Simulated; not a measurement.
## A family of molecules: the atomisation energy (no zero-point term)

All atoms of one element are swapped for its congeners: CHF2I `FC(F)I`; CHCl2I `ClC(Cl)I`; CHBr2I (dibromoiodomethane) `BrC(Br)I`. All are singlets with charge 0.

Shapes, held fixed at every level: PBE0-D4/def2-TZVP. Programs: an electronic-structure code. Values in eV.

Task: How should the atomisation energy change along the series?

Result: At CCSD(T)/def2-TZVPP the atomisation energy falls at every step, from 16.35 to 12.46 eV. Every level shows the same order. For atoms past krypton def2 sets carry core potentials with scalar relativity. Relativity is left out for Br unless named. Correlated rows may include outer-core shells of Br, I, which these sets cover unevenly. Spin-orbit coupling, which grows down the group, is left out (summed over each molecule's free atoms 0.35, 0.39, 0.62 eV).

```
             level  CHF2I  CHCl2I  CHBr2I
       HF/def2-SVP  10.93    8.49    7.60
     HF/def2-TZVPP  10.90    8.66    7.68
PBE0-D4/def2-TZVPP  17.02   14.16   13.10
wB97X-V/def2-TZVPP  16.90   13.87   12.76
    MP2/def2-TZVPP  17.17   14.09   13.19
CCSD(T)/def2-TZVPP  16.35   13.35   12.46
```

Time and hardware: 12 timed runs behind this (inputs of 5 atoms) took 1.7 to 42 s of wall time each (median 3.8 s), on 2 to 4 threads of Arm Neoverse V2 (where recorded). Some hosts were shared with other jobs. The program was a development build.
